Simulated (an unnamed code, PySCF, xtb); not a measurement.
Breaking the Al1–H2 bond in AlH2I (SMILES [AlH2][I]) (multiplicity 1 held, fragments rigid). Energies count from the point at 1.571 Å.
Geometry at that point (charge 0, multiplicity 1):
```xyz
4

Al    -1.0295    -1.5930     0.2675
H     -0.5193    -2.6238     1.3372
H     -2.3270    -1.7805    -0.5976
I      0.3062     0.4738    -0.0796
```

R- and RO- levels are restricted; in cc, def2 and unpolarised 6-31G sets they are followed outwards from rest. U- levels take the lowest unrestricted solution at each point, which mixes spins at long bonds. Active spaces are followed from a long bond inwards. Levels need not reach the same state.

Correlated levels freeze the cores. Filled d and f shells under p-block atoms count as core. Rows in 3-21G, LANL2DZ carry no dispersion term and start afresh at each structure; the Pople sets are all-electron and without relativity. LANL2DZ brings its own core potentials from Na on.

Run with the unnamed code with Gaussian orbitals; PySCF for 3-21G rows, LANL2DZ rows; xtb for the GFN methods.  In def2 rows elements past Kr take small-core potentials, without spin–orbit coupling. The GFN methods have no spin term and hold the electronic entropy of 300 K.

```json
[
 {"level": "GFN2-xTB", "energy at R = 5.026 Å (kJ/mol)": "462.6"},
 {"level": "R-HF/3-21G", "energy at R = 5.026 Å (kJ/mol)": "681.7"},
 {"level": "U-HF/LANL2DZ", "energy at R = 5.026 Å (kJ/mol)": "261.4"},
 {"level": "R-PBE/def2-TZVPP", "energy at R = 5.026 Å (kJ/mol)": "440.7"},
 {"level": "U-B3LYP/def2-TZVPP", "energy at R = 5.026 Å (kJ/mol)": "352.4"},
 {"level": "R-wB97X-V/def2-TZVPP", "energy at R = 5.026 Å (kJ/mol)": "606.6"},
 {"level": "R-CCSD/def2-TZVPP", "energy at R = 5.026 Å (kJ/mol)": "392.5"},
 {"level": "U-CCSD/def2-TZVPP", "energy at R = 5.026 Å (kJ/mol)": "357.7"},
 {"level": "CASSCF(2,2)/def2-TZVPP", "energy at R = 5.026 Å (kJ/mol)": "___"}
]
```

At 5.026 Å R-CCSD ends too high (392.5 kJ/mol against 357.7 for U-CCSD), which is a failure of coupled cluster on a closed-shell reference at a broken bond and not the bond's true energy.

Q: What belongs in the gaps?

A: 
- CASSCF(2,2)/def2-TZVPP, energy at R = 5.026 Å (kJ/mol): 318.6

Doubts at one or more of the structures used: a restricted determinant that unrestricted orbitals would lower (R-HF/3-21G, R-PBE/def2-TZVPP, R-wB97X-V/def2-TZVPP, R-CCSD/def2-TZVPP); a spin-contaminated determinant (U-HF/LANL2DZ, U-B3LYP/def2-TZVPP, U-CCSD/def2-TZVPP); other coupled-cluster roots lie near (R-CCSD/def2-TZVPP); T1 above 0.05 (R-CCSD/def2-TZVPP).
